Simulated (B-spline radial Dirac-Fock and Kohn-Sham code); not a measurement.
# How the settings move the core levels of Bh

ΔSCF core binding energies without Breit or QED terms, calculated with a radial B-spline solver. Keys: rel is the Hamiltonian (dirac, or spin-free x2c and nr, where L3 and M5 stand for the whole 2p and 3d shells), method is hf or an exchange,correlation pair (spin-unpolarised, also for the hole states), nuc the nuclear model, radius_factor scales its radius, rmax is the box in bohr, h the logarithmic mesh step, order the B-spline order, points the quadrature points per cell, c_factor scales the speed of light, and damp, ndamp, maxit and tol steer the iteration. The run stops when the commutator error falls below 10·tol·max(1, Z/10), or the numerical noise floor, and the energy has settled to about 1e-8 Ha; the virial ratio is −V/T.

Base input:

```json
{"items": [{"Z": 107, "q": 0, "cfg": [[1, 0, 2], [2, 0, 2], [2, 1, 6], [3, 0, 2], [3, 1, 6], [3, 2, 10], [4, 0, 2], [4, 1, 6], [4, 2, 10], [4, 3, 14], [5, 0, 2], [5, 1, 6], [5, 2, 10], [5, 3, 14], [6, 0, 2], [6, 1, 6], [6, 2, 5], [7, 0, 2]], "A": 270, "rrms": 5.9733, "do": "settings", "holes": ["K", "L3", "M5"],
  "settings": [{"rel": "dirac", "method": "hf", "nuc": "fermi", "radius_factor": 1.0, "rmax": 45.0, "h": 0.3, "order": 8, "points": 10, "c_factor": 1.0, "maxit": 60, "damp": 0.5, "ndamp": 3, "tol": 1e-08}]}]}
```

The ground state converged in 11 iterations, with total energy -41769.92745 Ha, virial ratio 1.73570 and highest orbital energy -7.86 eV. ΔSCF binding energies: K (1s) 170115.0 eV, L3 (2p3/2) 24553.4 eV, M5 (3d5/2) 5453.1 eV.

Changes from the base run:

```
                           changed setting  Δ total energy (Ha)   Δ K (eV)  Δ L3 (eV)  Δ M5 (eV)  iterations
                               rmax = 25.0              0.00000       0.00       0.00       0.00          11
    rel = "nr"; c_factor = 5.0; damp = 0.0          +5035.76416  -31938.00    -395.41    +175.48          13
                                  h = 0.22             -0.00014       0.00       0.00       0.00          11
                            nuc = "sphere"             +0.18766      -1.88      +0.01       0.00          11
                       radius_factor = 2.0           +120.05854   -1204.31      +7.34      +2.00          11
     rel = "nr"; nuc = "sphere"; order = 9          +5035.76415  -31938.00    -395.41    +175.48          11
                         method = "wc,pbe"            -20.31357    +133.80     -68.91     -39.61          11
                            c_factor = 5.0          +4896.65323  -31091.02    -375.82    +170.07          11
       rel = "x2c"; rmax = 25.0; order = 9           +219.64467    -201.26   +2142.72    +146.85          11
                                rel = "nr"                    ?          ?          ?          ?           ?
                                 order = 9             +0.00003       0.00       0.00       0.00          11
rel = "x2c"; method = "pbe,pbe"; order = 9           +205.38717     -75.85   +2067.22    +106.30          12
                               rel = "x2c"           +219.64498    -201.26   +2142.71    +146.85          11
```

Question: What does the change rel = "nr" do?

Answer: The total energy moves by +5035.76416 Ha and the binding energies by K -31938.00 eV, L3 -395.41 eV, M5 +175.48 eV; the run takes 11 iterations.
